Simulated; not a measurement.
All-electron atom: Ag2+ in [Kr] 4d9 (the NIST ground configuration). Calculated with a radial shooting solver on a logarithmic mesh with Libxc functionals: scalar-relativistic Kohn-Sham, PBE, spin-polarised, spherical densities, finite nucleus; open shells are filled with parallel spins first (spin-orbit coupling, left out, can overturn this in heavy ions); Fermi nuclear charge, rms radius 4.5454 fm.

Local quantities along the radius. ELF = 1/(1 + alpha^2) is the electron localisation function; alpha = (tau - tau_W)/tau_unif compares the Pauli kinetic energy density with that of the uniform gas (summed over spins); s = |grad rho|/(2 (3 pi^2)^(1/3) rho^(4/3)) is the reduced gradient; -r V(r) is the screened charge that the Kohn-Sham potential of spin up presents (atomic units); 4 pi r^2 rho is in e/bohr. tau is taken from the large components.

r (bohr)    ELF    alpha       s  -r V(r)  4 pi r^2 rho
0.001637  0.999  0.02272  0.6118    46.67         2.963
0.001891  0.999  0.02305  0.5838    46.61         3.792
0.002184  0.999  0.02357  0.5605    46.54         4.835
0.002502  0.999  0.02425  0.5424    46.47         6.058
0.002889  0.999  0.02523  0.5271    46.37         7.655
0.003337  0.999  0.02652  0.5153    46.27         9.619
0.003854  0.999  0.02820  0.5070    46.15         12.01
0.004415  0.999  0.03022  0.5022    46.02         14.70
0.005099  0.999  0.03298  0.5001    45.86         18.07
0.005889  0.999  0.03655  0.5013    45.68         21.99
0.006747  0.998  0.04095  0.5054    45.48         26.19
0.007791  0.998  0.04708  0.5131    45.24         31.12
0.008998  0.997  0.05536  0.5244    44.97         36.44
0.01039   0.996  0.06675  0.5397    44.66         41.93
0.01191   0.993  0.08177  0.5581    44.33         47.04
0.01375   0.989   0.1045  0.5819    43.93         52.00
0.01588   0.981   0.1382  0.6105    43.49         56.11
0.01834   0.965   0.1895  0.6432    42.98         58.93
0.02101   0.935   0.2639  0.6762    42.45         60.14
0.02426   0.870   0.3861  0.7094    41.82         59.77
0.02802   0.752   0.5747  0.7317    41.12         57.92
0.03236   0.583   0.8455  0.7277    40.34         55.24
0.03708   0.429    1.153  0.6826    39.53         52.85
0.04282   0.331    1.421  0.5823    38.59         51.65
0.04945   0.317    1.467  0.4507    37.55         52.86
0.05666   0.380    1.278  0.3443    36.51         56.64
0.06543   0.509   0.9819  0.2884    35.32         62.92
0.07557   0.647   0.7384  0.2930    34.04         69.85
0.08727   0.736   0.5982  0.3397    32.65         74.96
0.09999   0.761   0.5598  0.4052    31.24         75.99
0.1155    0.718   0.6262  0.4813    29.66         72.13
0.1334    0.587   0.8392  0.5384    27.99         64.41
0.154     0.407    1.208  0.5283    26.23         56.15
0.1764    0.309    1.497  0.4231    24.52         51.38
0.2038    0.343    1.383  0.2758    22.70         51.65
0.2353    0.503   0.9943  0.2128    20.88         56.17
0.2696    0.666   0.7085  0.2479    19.16         60.41
0.3114    0.758   0.5644  0.3448    17.35         60.15
0.3596    0.765   0.5537  0.4787    15.59         52.76
0.4153    0.668   0.7057  0.6363    13.92         40.26
0.4758    0.432    1.146  0.7557    12.41         28.20
0.5495    0.208    1.951  0.6834    10.87         19.59
0.6346    0.211    1.934  0.3758    9.471         16.69
0.7329    0.451    1.103  0.2201    8.266         17.56
0.8397    0.685   0.6780  0.2681    7.149         18.75
0.9697    0.763   0.5577  0.3893    6.056         18.15
1.12      0.742   0.5897  0.5302    5.105         15.33
1.293     0.658   0.7205  0.6868    4.333         11.38
1.482     0.531   0.9402  0.8588    3.770         7.746
1.711     0.370    1.305   1.084    3.325         4.697
1.976     0.224    1.863   1.387    3.000         2.611
2.264     0.123    2.675   1.798    2.776         1.382
2.615     0.056    4.099   2.466    2.617        0.6372
3.02      0.021    6.754   3.576    2.523        0.2589
3.488     0.006    12.36   5.553    2.444       0.08955
3.996     0.002    24.80   9.026    2.345       0.02731
4.615     0.000    60.76   16.37    2.231      0.006145
5.33      0.000    179.6   32.55    2.136      0.001046
6.155     0.000    657.8   71.93    2.071     0.0001292

On this mesh the ELF has minima near r = 0.049, 0.18, 0.55 bohr, which separate the shells, and maxima near 0.100 (0.76), 0.36 (0.77), 0.97 (0.76).

Time and hardware: the run behind this needed 0.27 s of wall time on one thread (processor not recorded).
